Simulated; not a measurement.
Other settings, tried on (KMe)2 ring (C₂H₆K₂).

```yaml
crystal:
  periodic: [false, false, false]
  atoms:
    - {symbol: K, position_ang: [-0.226197, 0.302764, 1.677704]}
    - {symbol: C, position_ang: [2.219814, 0.224556, 0.300073]}
    - {symbol: K, position_ang: [0.226779, -0.311113, -1.675688]}
    - {symbol: C, position_ang: [-2.219790, -0.225569, -0.299946]}
    - {symbol: H, position_ang: [2.534751, -0.487742, 1.102587]}
    - {symbol: H, position_ang: [2.403064, 1.231368, 0.750735]}
    - {symbol: H, position_ang: [3.050982, 0.137269, -0.435798]}
    - {symbol: H, position_ang: [-2.405774, -1.223119, -0.769850]}
    - {symbol: H, position_ang: [-2.533598, 0.502808, -1.088128]}
    - {symbol: H, position_ang: [-3.050029, -0.151213, 0.438311]}
basis:
  gaussian: {orbitals: "6-31G*"}
hamiltonian: {xc: {name: revPBE}, dispersion: d3bj}
scf: {lower_state_search: off}
```

```sh
$ dft run in.yaml --threads 2 --pin off --events-out ev --progress --plain --max-ram 4352MiB
```

Output, abridged:

```
Functional definition: revPBE
1378 factors; their error is unknown
mean field evaluation 1: about -34794.2585 eV, gradient 8.3e1 eV
mean field evaluation 2: about -34703.4937 eV, gradient 1.5e2 eV
mean field evaluation 4: about -34811.5890 eV, gradient 1.5e1 eV
mean field evaluation 8: about -34812.1576 eV, gradient 2.2e-1 eV
mean field evaluation 16: about -34812.1577 eV, gradient 3.8e-6 eV
mean field -34812.15771603 eV, -1279.3231995362 hartree, gradient 3.8e-6 eV, S^2 0.000000; 0 other end points of the search recorded, 0 dependent functions left out
reference -34812.15780498 eV, -1279.3232028048 hartree; 28, 28 occupied and 84, 84 virtual orbitals, 1378 factors
Total energy: -34812.57156043 eV, -1279.3384080373 hartree
Checks for a lower state left out: stability, starts, cluster_reference, orbital_swaps, neighbouring_geometries, increment
```

Run time 1.4 s (2 threads of Arm Neoverse V1 on a shared host).

The 6-31G sets use Cartesian d functions.
